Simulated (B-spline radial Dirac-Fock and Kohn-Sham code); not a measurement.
## Ds: input and output of one calculation

ΔSCF core binding energies without Breit or QED terms, calculated with an atomic code on a B-spline grid. Keys: rel is the Hamiltonian (dirac, or spin-free x2c and nr, where L3 and M5 stand for the whole 2p and 3d shells), method is hf or an exchange,correlation pair (spin-unpolarised, also for the hole states), nuc the nuclear model, radius_factor scales its radius, rmax is the box in bohr, h the logarithmic mesh step, order the B-spline order, points the quadrature points per cell, c_factor scales the speed of light, and damp, ndamp, maxit and tol steer the iteration. The run stops when the commutator error falls below 10·tol·max(1, Z/10), or the numerical noise floor, and the energy has settled to about 1e-8 Ha; the virial ratio is −V/T.

Input (task.json):

```json
{"items": [{"Z": 110, "q": 0, "cfg": [[1, 0, 2], [2, 0, 2], [2, 1, 6], [3, 0, 2], [3, 1, 6], [3, 2, 10], [4, 0, 2], [4, 1, 6], [4, 2, 10], [4, 3, 14], [5, 0, 2], [5, 1, 6], [5, 2, 10], [5, 3, 14], [6, 0, 2], [6, 1, 6], [6, 2, 9], [7, 0, 1]], "A": 282, "rrms": 6.0522, "do": "settings", "holes": ["K", "L3", "M5"],
  "settings": [{"rel": "dirac", "method": "hf", "nuc": "fermi", "radius_factor": 1.0, "rmax": 45.0, "h": 0.3, "order": 8, "points": 10, "c_factor": 1.0, "maxit": 5, "damp": 0.5, "ndamp": 3, "tol": 1e-08}]}]}
```

Command: `python xray2_run.py task.json out`

Ground-state iterations:

```
iter   energy (Ha)        error
   1   -45028.88700091  8.14e+00
   2   -45034.64718671  5.24e-01
   3   -45036.25597839  1.61e-01
   4   -45036.29205231  7.02e-02
   5   -45036.29602232  1.28e-02
```

The ground state had not converged after 5 iterations, with total energy -45036.29602 Ha, virial ratio 1.71569 and highest orbital energy -9.07 eV. ΔSCF binding energies: K (1s) 183100.8 eV, L3 (2p3/2) 26197.7 eV, M5 (3d5/2) 5891.4 eV (not all states converged, so these are not final).

Problem. One setting is unsound. Which, and why?

Solution. maxit ends the run before self-consistency. With the default settings (Dirac Hartree-Fock): The ground state converged in 10 iterations, with total energy -45036.29638 Ha, virial ratio 1.71575 and highest orbital energy -9.01 eV. ΔSCF binding energies: K (1s) 183100.9 eV, L3 (2p3/2) 26197.7 eV, M5 (3d5/2) 5891.4 eV.
